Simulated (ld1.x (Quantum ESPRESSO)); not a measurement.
# Pseudopotential generation for plutonium (Pu): ultrasoft, PBEsol, fully relativistic.

| Item | Value |
| --- | --- |
| Element | Pu (Z = 94) |
| Generator | ld1.x (Quantum ESPRESSO) 7.5 |
| Type | ultrasoft |
| Functional | PBEsol |
| Relativity | fully relativistic |
| Frozen core | [Xe] 4f14 5d10 |
| Valence charge | 16 |
| Reference configuration | 5f6 6s2 6p6 6d0 7s1 7p0 (charge +1) |
| Partial waves | 6s (bound): rcut 1.80, rcutus 2.30 bohr; 7s (bound): rcut 1.80, rcutus 2.30 bohr; 6p (bound): rcut 2.30, rcutus 2.45 bohr; 7p (bound, empty): rcut 2.30, rcutus 2.45 bohr; 6d (bound, empty): rcut 2.80, rcutus 3.65 bohr; 6d channel at 0.35 Ry: rcut 2.80, rcutus 3.65 bohr; 5f (bound): rcut 1.50, rcutus 2.00 bohr; 5f channel at 0.65 Ry: rcut 1.50, rcutus 2.00 bohr |
| Local potential | all-electron potential smoothed inside 1.60 bohr (lloc = -1) |
| Core correction | none |
| Augmentation charge | built from norm-conserving waves at rcut, not smoothed further |

Open shells are filled in proportion to 2j + 1 (rel_dist='average').

All-electron outer shells of the reference configuration (PBEsol, scalar-relativistic, ld1.x):

```csv
shell,level (eV),outermost node (bohr),outermost maximum (bohr)
5p,-229.03,0.39,0.67
5d,-112.05,0.41,0.76
6s,-55.30,0.75,1.29
6p,-28.64,0.85,1.56
7s,-8.93,1.69,3.30
5f,-8.15,0.42,0.99
6d,-6.83,1.03,2.36
7p,-5.01,2.15,4.51
```

Calculated quality:

* Configuration tests: test run stopped at test 2 of 7 (negative rho)
* Lowest eigenvalue of the overlap operator: -1.16 (d3/2 channel); it is negative, so in a basis up to 400 Ry S is not positive definite and the file is unfit for use

An occupied level of the Bessel-basis test differs from the generator's by 0.04 Ry, so cutoffs and ghosts were not judged. Its overlap operator is not positive definite in a basis up to 400 Ry (lowest eigenvalue s -0.01, p1/2 -0.20, p3/2 -0.20, d3/2 -1.16, d5/2 -0.59), so the file is unfit for use: the generalised eigenproblem breaks down once the basis is large enough, and its test numbers describe a broken file. The potential misses its own reference levels by up to 0.8 eV.

Generation and tests took about 5.1 s on one core of a shared server CPU.
